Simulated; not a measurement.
CH6BNSi can be A, `B[SiH2]C=N`, or B, `[SiH3]C1BN1`.

Program: an electronic-structure code. Geometries: PBE0-D4/def2-TZVP. ΔE: electronic, gas phase. CBS: MP2 limit from def2 TZ/QZ plus the TZ coupled-cluster correction, frozen cores. DFT in def2-TZVPP. B3LYP here is the variant with VWN-RPA as its local correlation; programs differ in this. One conformer a species, not always the lowest.

(1) Which is lower in electronic energy at CCSD(T)/CBS, and by how much? (Estimate.)

(2) Give E(B) − E(A) in kJ/mol with MP2/def2-TZVPP, BLYP-D4, HF/def2-TZVPP, B3LYP, CCSD(T)/def2-SVP, CCSD(T)/def2-TZVPP, ωB97M-V. (Estimate.)

(3) Does the order hold for the free energy at 298.15 K (harmonic terms from PBE0-D4)? (An estimate is asked.)

Largest T1 diagnostic: 0.014.

Results:

(1) The program gave: B, by 93.1 kJ/mol.

(2) Computed: MP2/def2-TZVPP -108.7, BLYP-D4 -81.6, HF/def2-TZVPP -67.3, B3LYP -88.9, CCSD(T)/def2-SVP -102.7, CCSD(T)/def2-TZVPP -87.8, ωB97M-V -105.5. None reverses the order clearly.

(3) Computed: Yes: G(B) − G(A) = -87.9 kJ/mol, for one conformer each.

Leaving LDA and LC-ωPBE aside and taking each functional with its dispersion term where it has one, the values, not all of them listed here, spread over 28.2 kJ/mol, from PBE-QIDH to BLYP-D4. LDA lies −36.4 kJ/mol from PBE without D4. From r2SCAN to r2SCAN0 (25 % exact exchange), in def2-TZVPP and without D4, E(B) − E(A) moves by −7.0 kJ/mol.

Wall times of runs on species here (10 atoms): BLYP-D4/def2-TZVPP single point (2 runs), 2 to 2.4 s each; PBE0-D4/def2-TZVPP single point (2 runs), 2.6 to 3.4 s each; wB97M-V/def2-TZVPP single point (2 runs), 11 to 14 s each; PBE0-D4/def2-TZVP vibrational analysis (2 runs), 2 to 2.4 min each. They ran on 2 threads of Arm Neoverse V2. The hosts were shared, and the program was a development build.
